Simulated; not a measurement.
Rf+, 103 electrons, occupied as [Rn] 5f14 6d2 7s1 (not the ground configuration). Method: scalar-relativistic Kohn-Sham, r2SCAN, spin-polarised, spherical densities, finite nucleus; open shells are filled with parallel spins first (spin-orbit coupling, left out, can overturn this in heavy ions); meta-GGA in the generalised Kohn-Sham scheme; Fermi nuclear charge, rms radius 5.95 fm (estimated from 0.836 A^(1/3) + 0.57 fm); computed with a radial shooting solver on a logarithmic mesh with Libxc functionals.

Unscreened Slater integrals over Kohn-Sham orbitals (cm^-1). They are taken over the spin-up orbitals.

| integral | value |
|---|---|
| F0(6d,6d) | 80043 |
| F2(6d,6d) | 41193 |
| F4(6d,6d) | 26899 |
| F0(6d,7s) | 70625 |
| G2(6d,7s) | 29131 |
| F0(6d,5f) | 102620 |
| F2(6d,5f) | 27678 |
| F4(6d,5f) | 13497 |
| G1(6d,5f) | 12518 |
| G3(6d,5f) | 9742.7 |
| G5(6d,5f) | 7432.2 |
| F0(6d,6p) | 96698 |
| F2(6d,6p) | 42914 |
| G1(6d,6p) | 45526 |
| G3(6d,6p) | 28173 |
| F0(7s,7s) | 65246 |
| F0(7s,5f) | 82941 |
| G3(7s,5f) | 4019.1 |
| F0(7s,6p) | 79454 |
| G1(7s,6p) | 9066.0 |
| F0(5f,5f) | 211870 |
| F2(5f,5f) | 105320 |
| F4(5f,5f) | 69039 |
| F6(5f,5f) | 50828 |
| F0(5f,6p) | 156260 |
| F2(5f,6p) | 64879 |
| G2(5f,6p) | 38083 |
| G4(5f,6p) | 28621 |
| F0(6p,6p) | 134630 |
| F2(6p,6p) | 73298 |

Derived for the open shells (J is the average intra-shell exchange parameter used in DFT+U). 6d: Racah B = F2/49 - 5 F4/441 = 535.7 cm^-1, C = 35 F4/441 = 2135 cm^-1, C/B = 3.99, F4/F2 = 0.653, J = (F2 + F4)/14 = 4864 cm^-1.

The calculation behind this took 0.34 s on one thread (processor not recorded).
